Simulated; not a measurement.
All-electron atom: Bh3+ in [Rn] 5f14 6d4 (the NIST ground configuration). Method: Dirac Kohn-Sham, B86b exchange with PBE correlation, spin-unpolarised, spherical densities, finite nucleus; open shells fill j = l - 1/2 first; Fermi nuclear charge, rms radius 5.97 fm (estimated from 0.836 A^(1/3) + 0.57 fm); computed with a radial shooting solver on a logarithmic mesh with Libxc functionals.

Radial electron density D(r) = 4 pi r^2 rho(r):

r (bohr)  D(r) (e/bohr)
0.001572          86.88
0.00213           113.3
0.002887          141.4
0.003913          166.7
0.005261          182.5
0.00713           184.4
0.009662          172.2
0.0131            158.5
0.01775           163.7
0.02405           192.8
0.03234           214.5
0.04383           197.5
0.0594            176.7
0.0805            204.4
0.1091            206.9
0.1467            153.7
0.1988            158.5
0.2694            149.3
0.3651            79.25
0.4948            64.80
0.6653            55.89
0.9017            32.64
1.222             17.59
1.656             7.770
2.245             2.463
3.018            0.5426
4.09            0.05895
5.543          0.002130

D(r) has 5 maxima, at r = 0.00632, 0.0334, 0.0952, 0.228, 0.523 bohr, and minima at 0.0144, 0.0585, 0.165, 0.457 bohr, inside which lie 2.19, 10.64, 30.35, 63.74 electrons.

The calculation behind this needed 0.29 s of wall time on one thread (processor not recorded).
